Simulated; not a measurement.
Reactions of C2H8Si (`CC[SiH3]`).

Calculated with an electronic-structure code (gas phase, PBE0-D4/def2-TZVP geometries, no zero-point term in ΔE). CCSD(T)/CBS adds triple-zeta CCSD(T) − MP2 to the extrapolated MP2 energy (def2 sets, frozen cores). This one scheme is used for every species, atoms too. DFT in def2-TZVPP. No spin–orbit coupling; open shells (•) take unrestricted orbitals. Spin–orbit coupling would lower the free atoms: a little for C, Si. For Se outer-core shells are correlated without core-valence functions, so the limit isn't a true one: a few kJ/mol of doubt a bond, and 10 to 20 or more in all where bonds break to atoms. Scalar relativity is left out up to krypton. One conformer a species, not always the lowest.

```tsv
reaction	CCSD(T)/CBS(def2) (kcal/mol)
`CC[SiH3]` → `CC` + `[SiH2]`	54.0
`CC[SiH3]` + `OB(S)S` → `[SiH3]OB(S)S` + `CC`	-23.8
`CC[SiH3]` + `C[Se][SiH2]O` → `CO[SiH2][Se]C` + `C[SiH3]`	9.4
`CC[SiH3]` → 2 C• + 8 H• + Si•	921.0
`CC[SiH3]` + `N[SiH](Cl)O[SiH3]` → `N[Si]([SiH3])(Cl)O[SiH3]` + `CC`	-0.8
`CC[SiH3]` → H₂ + `CC[SiH]`	60.7
`CC[SiH3]` + `OBF` → `FBO[SiH3]` + `CC`	?
`CC[SiH3]` + NH₃ → `NC[SiH3]` + CH₄	?
```

**Question.** Fill in the missing values. (Best estimate.)

**Answer.** The calculation gave: `CC[SiH3]` + `OBF` → `FBO[SiH3]` + `CC`: -22.5 kcal/mol; `CC[SiH3]` + NH₃ → `NC[SiH3]` + CH₄: +9.5 kcal/mol.

Largest T1 diagnostic: 0.014, for `[SiH2]`.

Wall-clock times of runs on species here (2 to 14 atoms): PBE0-D4/def2-TZVPP single point (17 runs), 0.05 to 7.5 s each on 2 to 4 threads, plus one NVIDIA H100 GPU for 3 of the runs; PBE0-D4/def2-TZVP vibrational analysis (12 runs), 0.15 s to 2.2 min each on 2 to 4 threads, plus one NVIDIA H100 GPU for one of the runs. They ran on AMD EPYC 7R13 or Arm Neoverse V2 (where recorded). Some hosts and some GPUs were shared, and the program was a development build.
